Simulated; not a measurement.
Which is lower?

The two ends of one reaction step of CH6AlBrO, singlet (PBE0-D4/def2-TZVP).

A:

Al1  (-0.546, 0.374, 0.051)
Br2  (-0.575, 2.611, -0.348)
C3  (0.722, -0.404, 1.281)
O4  (-1.788, -0.563, -0.614)
H5  (1.038, 0.260, -1.877)
H6  (0.700, -0.408, -1.942)
H7  (1.719, 0.023, 1.149)
H8  (0.422, -0.210, 2.315)
H9  (0.785, -1.487, 1.150)
H10  (-2.477, -0.197, -1.166)
(Å)

B:

```
atom    x (Å)    y (Å)    z (Å)
 Al1  -0.2564  -0.4781  -0.3904
 Br2  -0.0318   2.4174  -0.7664
  C3   0.7233  -0.5597   1.2888
  O4  -1.9597  -0.5487  -0.2859
  H5   0.8418   2.2118  -1.8712
  H6   0.4296  -0.6851  -1.8164
  H7   1.7185  -0.1140   1.2060
  H8   0.1875  -0.0484   2.0932
  H9   0.8610  -1.5993   1.6048
 H10  -2.5140  -0.5960  -1.0625
```

Computed with an electronic-structure code (basis: def2-TZVPP); correlated methods freeze the cores. Filled d shells of the heavier atoms are correlated. The def2 sets are not built for correlating such inner shells, so the correlated values are less sure here. B3LYP uses VWN-RPA correlation.

Question: Which structure is lower at CCSD(T), and by how much? (An estimate is asked for; the value comes from the calculation.)

Answer: By the calculation: A, by 137.8 kJ/mol (electronic energy, against the other). By their contacts, A is a complex of CH₄AlBrO ([CH3][Al]([OH])[Br]) + H₂ and B is CH₆AlBrO ([CH3][AlH]([OH])[BrH]).

All methods give the same order:

```json
{"method": "SPW92", "E(B) − E(A) (kJ/mol)": "130.5"}
{"method": "PBE-D4", "E(B) − E(A) (kJ/mol)": "137.0"}
{"method": "BLYP-D4", "E(B) − E(A) (kJ/mol)": "137.0"}
{"method": "r2SCAN-D4", "E(B) − E(A) (kJ/mol)": "145.8"}
{"method": "B97M-V", "E(B) − E(A) (kJ/mol)": "127.6"}
{"method": "PBE0-D4", "E(B) − E(A) (kJ/mol)": "140.0"}
{"method": "B3LYP-D4", "E(B) − E(A) (kJ/mol)": "139.2"}
{"method": "r2SCAN0-D4", "E(B) − E(A) (kJ/mol)": "146.6"}
{"method": "BHLYP-D4", "E(B) − E(A) (kJ/mol)": "142.3"}
{"method": "CAM-B3LYP-D4", "E(B) − E(A) (kJ/mol)": "136.8"}
{"method": "wB97X-V", "E(B) − E(A) (kJ/mol)": "138.2"}
{"method": "wB97M-V", "E(B) − E(A) (kJ/mol)": "139.9"}
{"method": "B2PLYP", "E(B) − E(A) (kJ/mol)": "141.7"}
{"method": "PBE-QIDH", "E(B) − E(A) (kJ/mol)": "144.2"}
{"method": "RPA on PBE", "E(B) − E(A) (kJ/mol)": "128.4"}
{"method": "HF", "E(B) − E(A) (kJ/mol)": "144.0"}
{"method": "MP2", "E(B) − E(A) (kJ/mol)": "146.7"}
{"method": "CCSD", "E(B) − E(A) (kJ/mol)": "136.8"}
{"method": "CCSD(T)", "E(B) − E(A) (kJ/mol)": "137.8"}
```

T1 diagnostic: at most 0.009.

Labels in which every atom is bracketed show which atoms are joined, not bond orders.

For scale, one of the runs: CCSD(T)/def2-TZVPP, 236 basis functions, launched by `dft run in.yaml --threads 8 --pin off --events-out ev --progress --plain --max-ram 19148MiB`. Time: 85 s of wall clock on 8 CPU threads of an Arm Neoverse V1; the host was shared. Peak host memory: 4.3 GiB.
